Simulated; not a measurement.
# Ligand exchange: CuF + BH(CH3)(NH2) → CuNH2 + BH(CH3)F

Species: CuF (fluorocopper), singlet; BH(CH3)(NH2), singlet; CuNH2 `[NH2][Cu]`, singlet; BH(CH3)F, singlet. The partners trade F for NH2: Cu–F and B–NH2 bonds give way to Cu–NH2 and B–F.

Shapes, held fixed at every level: PBE0-D4/def2-TZVP. Programs: an electronic-structure code. The zero-point and thermal change to 298 K, harmonic and unscaled (PBE0-D4/def2-TZVP), is -6.2 kJ/mol.

```json
{"level": "HF/def2-SVP", "kind": "Hartree–Fock", "ΔH(298 K) (kJ/mol)": "+69.8", "core time (sum over the molecules)": "–"}
{"level": "HF/def2-TZVPP", "kind": "Hartree–Fock", "ΔH(298 K) (kJ/mol)": "+65.3", "core time (sum over the molecules)": "–"}
{"level": "SPW92/def2-TZVPP", "kind": "LDA", "ΔH(298 K) (kJ/mol)": "+11.6", "core time (sum over the molecules)": "6.9 s"}
{"level": "PBE-D4/def2-TZVPP", "kind": "GGA", "ΔH(298 K) (kJ/mol)": "+17.6", "core time (sum over the molecules)": "14 s"}
{"level": "BHLYP-D4/def2-TZVPP", "kind": "global hybrid", "ΔH(298 K) (kJ/mol)": "+43.2", "core time (sum over the molecules)": "13 s"}
{"level": "PBE0-D4/def2-TZVPP", "kind": "global hybrid", "ΔH(298 K) (kJ/mol)": "+30.7", "core time (sum over the molecules)": "11 s"}
{"level": "r2SCAN0-D4/def2-TZVPP", "kind": "global hybrid", "ΔH(298 K) (kJ/mol)": "+31.5", "core time (sum over the molecules)": "18 s"}
{"level": "wB97M-V/def2-TZVPP", "kind": "range-separated hybrid", "ΔH(298 K) (kJ/mol)": "+35.6", "core time (sum over the molecules)": "49 s"}
```

wB97M-V/def2-TZVPP gives ΔH(298 K) = +35.6 kJ/mol; the levels span +11.6 to +69.8. The median of the levels is +33.5. No measured value is set beside it here. Relativity is left out for Cu. Core time is wall time times threads, on shared x86 and Arm servers, and rough.

Run times: 36 timed runs behind this (inputs of 2 to 9 atoms) needed 0.4 to 65 s of wall time each (median 1.7 s), on 2 to 4 threads of AMD EPYC 7R13 or AMD EPYC 7R43 (where recorded). Among them: BHLYP-D4/def2-TZVPP single point (4 runs), 0.5 to 2.1 s each; PBE-D4/def2-TZVPP single point (4 runs), 0.45 to 2.7 s each; r2SCAN0-D4/def2-TZVPP single point (4 runs), 0.9 to 3 s each; PBE0-D4/def2-TZVP vibrational analysis (4 runs), 5.5 to 65 s each. Each time covers all that its run computed. Some hosts were shared with other jobs. The program was a development build.
